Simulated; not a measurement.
Br I, configuration [Ar] 3d10 4s2 4p5. Calculated with a radial shooting solver on a logarithmic mesh with Libxc functionals: scalar-relativistic Kohn-Sham, TASK exchange with Perdew-Wang LDA correlation, spin-polarised, spherical densities, finite nucleus; open shells are filled with parallel spins first; meta-GGA in the generalised Kohn-Sham scheme; Fermi nuclear charge, rms radius 4.1629 fm.

Normalised radial functions P(r) = r R(r), r in bohr:

r	3d up	4s up
0.002154	0.0000	0.0378
0.002805	0.0000	0.0477
0.003682	0.0000	0.0600
0.004833	0.0001	0.0748
0.006343	0.0002	0.0919
0.00826	0.0004	0.1101
0.01084	0.0008	0.1293
0.01423	0.0018	0.1463
0.01868	0.0039	0.1568
0.02432	0.0079	0.1547
0.03192	0.0164	0.1321
0.0419	0.0330	0.0812
0.055	0.0645	-0.0013
0.07162	0.1193	-0.1047
0.09401	0.2148	-0.2095
0.1234	0.3645	-0.2659
0.162	0.5755	-0.2197
0.2109	0.8242	-0.0525
0.2768	1.0809	0.1991
0.3634	1.2619	0.3983
0.4769	1.2863	0.3866
0.621	1.1337	0.1168
0.8151	0.8440	-0.3164
1.07	0.5226	-0.7011
1.404	0.2659	-0.8644
1.829	0.1096	-0.7615
2.4	0.0320	-0.4993
3.151	0.0067	-0.2459
4.136	0.0009	-0.0866
5.385	0.0001	-0.0196
7.068	0.0000	-0.0024

3d up: eigenvalue -69.047 eV, 0 radial nodes, <r> = 0.590 bohr, 90 % of the charge inside 0.972 bohr. 4s up: eigenvalue -22.155 eV, 3 radial nodes at r = 0.0548, 0.224, 0.671 bohr, <r> = 1.69 bohr, 90 % of the charge inside 2.54 bohr.

Time and hardware: the calculation behind this took 0.2 s on one thread (processor not recorded).
